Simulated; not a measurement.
Results of a calculation; reference values are marked as such.
All-electron atom: Ra3+ in [Hg] 6p5. Level of theory: Dirac Kohn-Sham, relativistic LDA (MacDonald-Vosko exchange, VWN5 correlation), spin-unpolarised, spherical densities, finite nucleus; open shells fill j = l - 1/2 first; Fermi nuclear charge, rms radius 5.7211 fm (a radial shooting solver on a logarithmic mesh with Libxc functionals).

Spin-orbit splittings of the eigenvalues, e(l+1/2) - e(l-1/2), with zeta = 2 splitting/(2l+1) and mean radii in bohr:

| shell | occ. | splitting (eV) | zeta (eV) | <r> j=l-1/2 | <r> j=l+1/2 |
|---|---|---|---|---|---|
| 2p | 6 | 3029 | 2019 | 0.04944 | 0.05907 |
| 3p | 6 | 690.3 | 460.2 | 0.1485 | 0.1660 |
| 3d | 10 | 144.1 | 57.64 | 0.1434 | 0.1486 |
| 4p | 6 | 176.1 | 117.4 | 0.3440 | 0.3796 |
| 4d | 10 | 32.92 | 13.17 | 0.3784 | 0.3894 |
| 4f | 14 | 8.223 | 2.349 | 0.3851 | 0.3907 |
| 5p | 6 | 38.98 | 25.99 | 0.7689 | 0.8502 |
| 5d | 10 | 5.579 | 2.231 | 0.9777 | 1.008 |
| 6p | 5 | 6.241 | 4.161 | 1.851 | 2.060 |

Time and hardware: the run behind this took 0.23 s on one thread (processor not recorded).
